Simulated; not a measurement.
Results of a calculation; reference values are marked as such.
The nuclear charge of neutral thorium is varied continuously with 90 electrons held in [Rn] 6d2 7s2. Code: a radial shooting solver on a logarithmic mesh with Libxc functionals. Model: Dirac Kohn-Sham, PBE, spin-unpolarised, spherical densities, finite nucleus; open shells fill j = l - 1/2 first; Fermi nuclear charge, rms radius 5.7848 fm. By the Hellmann-Feynman theorem dE/dZ = E(electron-nucleus)/Z, the electronic potential at the nucleus (averaged over a nucleus of fixed radius).

[
 {"Z": "89.75", "E (hartree)": "-26333.5245", "E(electron-nucleus)/Z (hartree)": "-752.654", "HOMO": "6d3/2", "e(HOMO) (eV)": "-1.670", "<r> HOMO (bohr)": "3.275"},
 {"Z": "90", "E (hartree)": "-26522.1397", "E(electron-nucleus)/Z (hartree)": "-756.269", "HOMO": "6d3/2", "e(HOMO) (eV)": "-3.263", "<r> HOMO (bohr)": "3.080"},
 {"Z": "90.25", "E (hartree)": "-26711.6597", "E(electron-nucleus)/Z (hartree)": "-759.892", "HOMO": "6d3/2", "e(HOMO) (eV)": "-5.016", "<r> HOMO (bohr)": "2.928"},
 {"Z": "90.5", "E (hartree)": "-26902.0868", "E(electron-nucleus)/Z (hartree)": "-763.526", "HOMO": "6d3/2", "e(HOMO) (eV)": "-6.908", "<r> HOMO (bohr)": "2.803"},
 {"Z": "90.75", "E (hartree)": "-27093.4237", "E(electron-nucleus)/Z (hartree)": "-767.171", "HOMO": "6d3/2", "e(HOMO) (eV)": "-8.926", "<r> HOMO (bohr)": "2.696"},
 {"Z": "91", "E (hartree)": "-27285.6732", "E(electron-nucleus)/Z (hartree)": "-770.827", "HOMO": "7s1/2", "e(HOMO) (eV)": "-10.696", "<r> HOMO (bohr)": "3.556"}
]

The central difference of E at Z = 90 is -756.270 hartree, to compare with the third column; the second derivative is -14.5 hartree.

Timing: 6 timed runs behind this needed 0.18 to 0.21 s of wall time each (median 0.18 s), on one thread (processor not recorded).
